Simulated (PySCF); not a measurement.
C2F5, charge +1, singlet, at a GFN2-xTB geometry (a state made from the parent by changing its charge); HF/STO-3G (PySCF).

PySCF was given this input:
```python
from pyscf import gto, scf

mol = gto.M(
    atom='''
F     1.338766   -1.305678   -0.134263
C     0.894708   -0.142957   -0.053038
F     1.692318    0.728383    0.347325
C    -0.677091    0.143629   -0.109560
F    -0.945451   -0.114696    1.178527
F    -0.935542    1.380275   -0.396664
F    -1.295168   -0.688732   -0.886526
''',
    basis='sto-3g',
    charge=1,
    spin=0,
    verbose=5,
)

mf = scf.RHF(mol)
mf.kernel()
mo_i, mo_e, stable_i, stable_e = mf.stability(internal=True, external=True, return_status=True, nroots=6, tol=1e-6)
print('internally stable:', stable_i, ' externally stable:', stable_e)
if not stable_e:
    umf = mf.to_uhf() if not hasattr(mf, 'xc') else mf.to_uks()
    umf.scf_summary = {}
    umf.kernel(umf.make_rdm1(mo_e, umf.mo_occ))
```

It wrote (shortened):

```
PySCF version 2.14.0

[INPUT] verbose = 5
[INPUT] max_memory = 4000
[INPUT] num. atoms = 7
[INPUT] num. electrons = 56
[INPUT] charge = 1
[INPUT] spin (= nelec alpha-beta = 2S) = 0
[INPUT] symmetry False subgroup None
[INPUT] Mole.unit = angstrom
[INPUT] Symbol           X                Y                Z      unit          X                Y                Z       unit  Magmom
[...]
[INPUT] ---------------- BASIS SET ----------------
[INPUT] l, kappa, [nprim/nctr], expnt,             c_1 c_2 ...
[INPUT] C
[...]
                                13.045096         0.53532814
                                3.5305122         0.44463454
[...]
                                0.6834831         0.39951283
                                0.2222899         0.70011547
[...]
                                0.6834831         0.60768372
                                0.2222899         0.39195739
[INPUT] F
[...]
                                30.360812         0.53532814
                                8.2168207         0.44463454
[...]
                                1.5022812         0.39951283
                                0.4885885         0.70011547
[...]
                                1.5022812         0.60768372
                                0.4885885         0.39195739

nuclear repulsion = 346.879428443072
number of shells = 21
number of NR pGTOs = 105
number of NR cGTOs = 35
basis = sto-3g
ecp = {}

******** <class 'pyscf.scf.hf.RHF'> ********
method = RHF
initial guess = minao
damping factor = 0
level_shift factor = 0
DIIS = <class 'pyscf.scf.diis.CDIIS'>
diis_start_cycle = 1
diis_space = 8
diis_damp = 0
SCF conv_tol = 1e-09
SCF conv_tol_grad = None
SCF max_cycles = 50
direct_scf = True
direct_scf_tol = 1e-13
Set gradient conv threshold to 3.16228e-05
Initial guess from minao.
E1 = -1471.8911097066336  E2 = 558.5326104878399  Ecoul = 619.2340173477677  Exc = -60.70140685992783
init E= -566.479070775722
cond(S) = 6.935925248666153
  mo_energy =
[-2.64040319e+01 -2.64034989e+01 -2.63923720e+01 -2.63918558e+01
 -2.63857395e+01 -1.11338785e+01 -1.11247697e+01 -2.15595148e+00
 -2.04766392e+00 -1.86478345e+00 -1.83039761e+00 -1.82343785e+00
 -1.15409489e+00 -1.02515792e+00 -8.80020716e-01 -8.78901990e-01
 -8.64418257e-01 -8.30521864e-01 -7.93387286e-01 -7.33832228e-01
 -6.91878039e-01 -6.88102931e-01 -6.81142105e-01 -6.57619616e-01
 -6.49368641e-01 -6.47919893e-01 -6.34023792e-01 -4.13742048e-01
  1.68482782e-02  3.07449789e-01  3.83147292e-01  3.94695579e-01
  4.93991090e-01  6.03656455e-01  6.83619953e-01]
E1 = -1463.7834075861833  E2 = 552.6038714980217  Ecoul = 614.1134565456979  Exc = -61.50958504767618
cycle= 1 E= -564.30010764509  delta_E= 2.18  |g|= 1.06  |ddm|= 3.62
  mo_energy =
[-26.33878382 -26.33865479 -26.13256543 -26.13241132 -26.08354039
 -12.11682072 -12.05499232  -2.07970776  -1.9722732   -1.95544736
  -1.81755062  -1.79286563  -1.43673994  -1.15536372  -1.08093699
  -1.06766623  -1.05291109  -0.9680553   -0.96734136  -0.91971034
  -0.8647524   -0.86123595  -0.7508445   -0.74982296  -0.71809472
  -0.71692621  -0.70531571  -0.69909596  -0.31236851  -0.09031301
   0.10375002   0.20745838   0.20924025   0.28305098   0.3205082 ]
E1 = -1464.1683545737255  E2 = 552.6581425972365  Ecoul = 613.1665590065065  Exc = -60.50841640927001
cycle= 2 E= -564.630783533417  delta_E= -0.331  |g|= 0.467  |ddm|= 1.94
  mo_energy =
[-26.52936395 -26.52924867 -26.27355225 -26.27340779 -26.24667184
 -11.69399476 -11.65319696  -2.05890891  -1.97823535  -1.91198535
  -1.80690355  -1.79132318  -1.27691621  -1.15355353  -1.0794424
  -1.04357036  -1.04081356  -0.95081256  -0.95001184  -0.93792958
  -0.9213865   -0.89912103  -0.77846074  -0.77631984  -0.74847617
  -0.74081652  -0.73472205  -0.69957572  -0.18235709   0.11406313
   0.23190861   0.31333711   0.34008323   0.37742163   0.46367666]
E1 = -1464.1492986790313  E2 = 552.5773133249487  Ecoul = 613.3939917236589  Exc = -60.81667839871022
cycle= 3 E= -564.692556911011  delta_E= -0.0618  |g|= 0.0649  |ddm|= 0.561
  mo_energy =
[-26.49474726 -26.49462982 -26.30018145 -26.30003563 -26.28220932
 -11.70055538 -11.62478815  -2.04477129  -1.96317435  -1.91804555
  -1.81589402  -1.8038457   -1.27134069  -1.14265482  -1.06619991
  -1.04560284  -1.03384929  -0.95889388  -0.95708106  -0.9318138
  -0.90444592  -0.88366778  -0.79394704  -0.79327842  -0.76447281
  -0.75511164  -0.74772399  -0.70995983  -0.16882946   0.13073118
   0.24371872   0.32491772   0.34922367   0.38724861   0.47383666]
E1 = -1464.1686689824437  E2 = 552.5939310037282  Ecoul = 613.4133766601894  Exc = -60.8194456564612
cycle= 4 E= -564.695309535643  delta_E= -0.00275  |g|= 0.0163  |ddm|= 0.158
  mo_energy =
[-26.50032026 -26.50020301 -26.29580982 -26.29566306 -26.27618648
 -11.68928173 -11.63393207  -2.04507445  -1.96411565  -1.91758781
  -1.81521997  -1.80234625  -1.27058125  -1.14259968  -1.06612622
  -1.04458623  -1.03320097  -0.95744206  -0.95553166  -0.93267786
  -0.90685468  -0.88584369  -0.79359818  -0.7928029   -0.76383977
  -0.75388466  -0.74654171  -0.70954849  -0.16696655   0.13123309
   0.24374692   0.32497693   0.34834564   0.38612568   0.47306498]
E1 = -1464.1778377316189  E2 = 552.6029056549493  Ecoul = 613.4277122377209  Exc = -60.82480658277166
cycle= 5 E= -564.695503633598  delta_E= -0.000194  |g|= 0.00412  |ddm|= 0.0434
  mo_energy =
[-26.49988687 -26.49976944 -26.29512682 -26.29497986 -26.27625089
 -11.6923497  -11.63046834  -2.04542535  -1.96431191  -1.91681243
  -1.8144344   -1.8018759   -1.27072759  -1.14261038  -1.06617936
  -1.04379215  -1.03327656  -0.95645645  -0.95445203  -0.932249
  -0.90679604  -0.88643516  -0.79342093  -0.7929431   -0.7636847
  -0.75348355  -0.74607542  -0.70957842  -0.16823449   0.13125183
   0.24325772   0.32444934   0.34828394   0.386932     0.47292037]
E1 = -1464.1776187805453  E2 = 552.6026745987748  Ecoul = 613.428699991129  Exc = -60.826025392354154
cycle= 6 E= -564.695515738699  delta_E= -1.21e-05  |g|= 0.000743  |ddm|= 0.0112
[...]
converged SCF energy = -564.695516210542
<class 'pyscf.scf.hf.RHF'> wavefunction is stable in the internal stability analysis
[...]
[...]
davidson 12 26  |r|= 0.0199  e= [0.19564243 0.31015433 0.33331586 0.33381476 0.38347422 0.38529374]  max|de|= -0.000249  lindep= 0.766
davidson 13 30  |r|= 0.0267  e= [0.19564242 0.31015423 0.33331287 0.33381117 0.38297396 0.38518145]  max|de|= -0.0005  lindep= 0.783
davidson 14 6  |r|= 0.0267  e= [0.19564242 0.31015423 0.33331287 0.33381117 0.38297396 0.38518145]  max|de|= -2e-15  lindep= 0.986
[...]
davidson 15 10  |r|= 0.02  e= [0.19564242 0.31015421 0.33331246 0.3338107  0.38267307 0.38514666]  max|de|= -0.000301  lindep=  0.7
davidson 16 12  |r|= 0.0144  e= [0.19564242 0.31015421 0.33331235 0.33381063 0.38250663 0.3851313 ]  max|de|= -0.000166  lindep= 0.724
davidson 17 14  |r|= 0.0144  e= [0.19564242 0.31015421 0.33331233 0.33381062 0.38238964 0.38512698]  max|de|= -0.000117  lindep= 0.714
davidson 18 16  |r|= 0.0129  e= [0.19564242 0.31015421 0.33331232 0.33381061 0.38227219 0.38512485]  max|de|= -0.000117  lindep= 0.698
davidson 19 18  |r|= 0.00962  e= [0.19564242 0.31015421 0.33331232 0.33381061 0.38216677 0.38512287]  max|de|= -0.000105  lindep= 0.748
davidson 20 20  |r|= 0.0101  e= [0.19564242 0.3101542  0.33331232 0.33381061 0.38204713 0.38511942]  max|de|= -0.00012  lindep= 0.876
davidson 21 22  |r|= 0.014  e= [0.19564242 0.3101542  0.33331232 0.33381061 0.38196897 0.38511663]  max|de|= -7.82e-05  lindep= 0.728
davidson 22 24  |r|= 0.0128  e= [0.19564242 0.3101542  0.33331232 0.33381061 0.38185281 0.38511082]  max|de|= -0.000116  lindep= 0.668
davidson 23 26  |r|= 0.00963  e= [0.19564242 0.3101542  0.33331232 0.3338106  0.3817157  0.38509273]  max|de|= -0.000137  lindep= 0.789
davidson 24 28  |r|= 0.00881  e= [0.19564242 0.3101542  0.33331232 0.33381057 0.38163194 0.38504069]  max|de|= -8.38e-05  lindep= 0.874
davidson 25 6  |r|= 0.00881  e= [0.19564242 0.3101542  0.33331232 0.33381057 0.38163194 0.38504069]  max|de|= 1.17e-15  lindep= 0.998
davidson 26 8  |r|= 0.00558  e= [0.19564242 0.3101542  0.33331232 0.33381057 0.38161525 0.38501774]  max|de|= -2.29e-05  lindep= 0.736
davidson 27 10  |r|= 0.0027  e= [0.19564242 0.3101542  0.33331232 0.33381057 0.38160815 0.38500779]  max|de|= -9.96e-06  lindep= 0.695
davidson 28 12  |r|= 0.00131  e= [0.19564242 0.3101542  0.33331232 0.33381057 0.38160558 0.38500409]  max|de|= -3.7e-06  lindep= 0.788
[...]
davidson 29 14  |r|= 0.00109  e= [0.19564242 0.3101542  0.33331232 0.33381056 0.38160477 0.38500286]  max|de|= -1.23e-06  lindep=  0.8
davidson 30 15  |r|= 0.00106  e= [0.19564242 0.3101542  0.33331232 0.33381056 0.38160427 0.38500206]  max|de|= -7.97e-07  lindep= 0.773
[...]
converged 31 16  |r|= 0.000795  e= [0.19564242 0.3101542  0.33331232 0.33381056 0.38160395 0.38500149]  max|de|= -5.76e-07
rhf_real2complex: lowest eigs of H = [0.19564242 0.3101542  0.33331232 0.33381056 0.38160395 0.38500149]
<class 'pyscf.scf.hf.RHF'> wavefunction is stable in the real -> complex stability analysis
davidson 0 1  |r|= 0.753  e= [0.7844112]  max|de|= 0.784  lindep= 0.993
Old state -> New state
    0     ->     1
davidson 1 2  |r|= 0.762  e= [0.53829463 0.79025706]  max|de|= 0.538  lindep= 0.975
Old state -> New state
    1     ->     0
    0     ->     2
    1     ->     3
davidson 2 4  |r|= 0.842  e= [0.18281695 0.33612519 0.54682118 0.88882847]  max|de|= 0.336  lindep= 0.946
Old state -> New state
    1     ->     2
    2     ->     4
    2     ->     5
davidson 3 8  |r|= 0.505  e= [0.13528527 0.21369293 0.37552467 0.42374046 0.53738783 0.59913817]  max|de|= 0.599  lindep= 0.828
Old state -> New state
    3     ->     2
    2     ->     3
davidson 4 14  |r|= 0.238  e= [0.13323861 0.17698264 0.32427704 0.34990786 0.38662467 0.43433628]  max|de|= 0.434  lindep= 0.908
davidson 5 20  |r|= 0.117  e= [0.13284355 0.1698072  0.29834789 0.32206699 0.34243504 0.38589215]  max|de|= -0.0484  lindep= 0.916
Old state -> New state
    3     ->     4
davidson 6 26  |r|= 0.204  e= [0.13279738 0.16855161 0.2738073  0.30568571 0.31759932 0.36796709]  max|de|= 0.368  lindep= 0.896
davidson 7 32  |r|= 0.182  e= [0.13278931 0.16823986 0.26065094 0.29336986 0.31005397 0.3392269 ]  max|de|= -0.0287  lindep= 0.827
[...]
davidson 8 6  |r|= 0.182  e= [0.13278931 0.16823986 0.26065094 0.29336986 0.31005397 0.3392269 ]  max|de|= 1.83e-15  lindep= 0.993
davidson 9 11  |r|= 0.152  e= [0.13278887 0.16819418 0.25720328 0.28883347 0.30820913 0.32727045]  max|de|= -0.012  lindep= 0.759
davidson 10 16  |r|= 0.0993  e= [0.13278878 0.16817635 0.25390794 0.2831314  0.30669848 0.31875942]  max|de|= -0.00851  lindep= 0.653
davidson 11 21  |r|= 0.0496  e= [0.13278876 0.16817275 0.25185462 0.2795614  0.30523539 0.31418078]  max|de|= -0.00458  lindep= 0.769
[...]
davidson 12 26  |r|= 0.0342  e= [0.13278875 0.16817238 0.25135936 0.27853736 0.30453734 0.31291679]  max|de|= -0.00126  lindep= 0.747
davidson 13 30  |r|= 0.0153  e= [0.13278875 0.16817234 0.25127692 0.27827814 0.30430951 0.31261942]  max|de|= -0.000297  lindep= 0.711
davidson 14 6  |r|= 0.0153  e= [0.13278875 0.16817234 0.25127692 0.27827814 0.30430951 0.31261942]  max|de|= -1.67e-15  lindep= 0.985
davidson 15 10  |r|= 0.0099  e= [0.13278873 0.16817234 0.25126751 0.27824289 0.304267   0.31255271]  max|de|= -6.67e-05  lindep= 0.722
davidson 16 14  |r|= 0.00486  e= [0.13278871 0.16817234 0.25126465 0.27823171 0.30425062 0.31252281]  max|de|= -2.99e-05  lindep= 0.688
[...]
davidson 17 18  |r|= 0.00249  e= [0.13278871 0.16817234 0.25126404 0.2782281  0.30424556 0.31251123]  max|de|= -1.16e-05  lindep= 0.694
[...]
davidson 18 21  |r|= 0.00162  e= [0.13278871 0.16817234 0.25126394 0.27822723 0.30424407 0.31250813]  max|de|= -3.1e-06  lindep= 0.78
[...]
converged 19 23  |r|= 0.000874  e= [0.13278871 0.16817234 0.25126393 0.27822708 0.30424366 0.31250733]  max|de|= -7.91e-07
rhf_external: lowest eigs of H = [0.13278871 0.16817234 0.25126393 0.27822708 0.30424366 0.31250733]
<class 'pyscf.scf.hf.RHF'> wavefunction is stable in the RHF/RKS -> UHF/UKS stability analysis
internally stable: True  externally stable: True
```
